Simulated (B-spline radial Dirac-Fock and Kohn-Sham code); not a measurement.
# Fr 4d5/2: cross section and angular parameters

System: the free francium atom, [Rn] 7s1; threshold 577.0 eV (tabulated edge). These are calculated numbers from a B-spline atomic structure program; the model is Dirac-Hartree-Slater photoionisation with a Latter tail; cross sections with all multipoles, angular parameters from the dipole term and its interference with E2.

For linearly polarised light dσ/dΩ = σ/(4π) [1 + β P₂(cos θ) + (δ + γ cos²θ) sin θ cos φ], with θ from the polarisation vector and φ the angle between the beam and the projection of the electron momentum on the plane normal to the polarisation.

```
hν (eV)  σ (kb)      β       γ       δ
    600     398  0.655   0.012  -0.004
   1000     337  0.551   0.214   0.094
 1486.9     210  1.062   0.071   0.014
   1520       ?      ?       ?       ?
   1570     193  1.104   0.041   0.011
   1620     184  1.127   0.025   0.010
   2540    79.5  1.322  -0.045   0.015
   2850    62.0  1.342  -0.010   0.021
   4000    28.1  1.358   0.203   0.041
   4390    22.3  1.352   0.287   0.048
   6240    8.72  1.300   0.673   0.081
   7130    5.98  1.269   0.841   0.097
 8047.8    4.21  1.237   1.001   0.113
 9251.7    2.77  1.196   1.191   0.135
   9860    2.28  1.176   1.278   0.146
  10100    2.12  1.168   1.311   0.150
  11400    1.45  1.127   1.478   0.174
  11500    1.41  1.124   1.490   0.176
  13700   0.807  1.060   1.731   0.215
```

Question: Give the values at 1520 eV.

Answer: σ = 203 kb, β = 1.080, γ = 0.059, δ = 0.013.
